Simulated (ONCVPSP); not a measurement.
## Po: ONCV pseudisation with LDA (Perdew-Wang 92), scalar-relativistic reference atom.

```
Element                 : Po
Generator               : ONCVPSP 4.0.1
Type                    : optimised norm-conserving Vanderbilt (ONCV)
Functional              : LDA (Perdew-Wang 92)
Relativity              : scalar-relativistic
Frozen core             : [Xe] 4f14
Valence charge          : 16
Reference configuration : 5d10 6s2 6p3 (charge +1)
Partial waves           : 6s: rc 1.80 bohr, ncon 5, nbas 10, qcut 3.7 1/bohr, 2 projectors, debl 2.5 Ha; 6p: rc 2.35 bohr, ncon 4, nbas 7, qcut 4.1 1/bohr, 2 projectors, debl 3.9 Ha; 5d: rc 1.70 bohr, ncon 3, nbas 7, qcut 9.1 1/bohr, 1 projector
Local potential         : polynomial inside 1.65 bohr (lpopt 1, dvloc0 1 Ha)
Core correction         : Teter function, fcfact 3.25, rcfact 1.05
```

All-electron outer shells of the reference configuration (LDA (PZ), scalar-relativistic, ld1.x):

```
shell  level (eV)  outermost node (bohr)  outermost maximum (bohr)
   5s     -180.74                   0.43                      0.76
   5p     -114.88                   0.47                      0.83
   5d      -41.90                   0.50                      0.99
   6s      -25.31                   0.96                      1.77
   6p      -13.22                   1.10                      2.24
```

Task: Does the generator finish with these settings?

Result: No. ONCVPSP 4.0.1 stopped with "ERROR pspot: first pseudo wave function has node, program will stop": the optimised pseudo-wave of the first projector has a node, so the radial equation cannot be inverted for a potential. It happened in the s channel.

The ONCVPSP run behind this lasted 0.28 s of wall time on one thread (processor not recorded).
